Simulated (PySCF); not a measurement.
H5O7Si2, charge -1, singlet, at the geometry of the source list (a state made from the parent by changing its charge) (in this run its highest filled SCF level lies above zero, so its values depend strongly on the basis, on diffuse functions most of all), with bond 11-4 at 2.0 times its length. Base run: PBE/STO-3G (PySCF).

Input for PySCF:
```python
from pyscf import gto, scf, dft

mol = gto.M(
    atom='''
O    -1.22290000    0.87250000    1.46160000
Si   -1.36670000   -0.31270000    0.48050000
O    -2.57040000   -0.23750000   -0.67540000
O    -1.63350000   -1.79030000    1.16750000
O     0.01350000   -0.54220000   -0.46130000
Si    1.35180000    0.32280000   -0.29640000
O     1.13710000    1.52070000    0.76760000
O     2.61180000   -0.66620000    0.07660000
O     1.85180000    0.93060000   -1.74200000
H    -2.45290000    0.48340000   -1.28590000
H    -2.07590000   -3.12150000   -0.12030000
H     0.22360000    1.40400000    1.18110000
H     2.38490000   -1.33880000    0.70980000
H     1.52630000    1.80970000   -1.90720000
''',
    basis='sto-3g',
    charge=-1,
    verbose=4,
)

mf = dft.RKS(mol)
mf.xc = 'pbe'
mf.kernel()
```

Variants of this job, named by their change:

```tsv
change	ΔE vs base (mEh)	SCF cycles	outcome
base	0.000	39	converged
conv_tol = 1e-6	0.010	35	converged
DIIS = EDIIS	-	50	not converged
conv_tol = 1e-7	0.000	37	converged
solver = newton; init_guess = 1e	0.000	-	converged
diis_space = 4	0.000	35	converged
diis_space = 12	0.000	24	converged
init_guess = mod_huckel	0.000	24	converged
init_guess = huckel	0.000	25	converged
conv_tol_grad = 1e-3	0.000	37	converged
level_shift = 0.5 (with mf.max_cycle = 100)	-	74	not converged
level_shift = 0.3 (with mf.max_cycle = 100)	-	55	not converged
init_guess = 1e	-	25	not converged
```
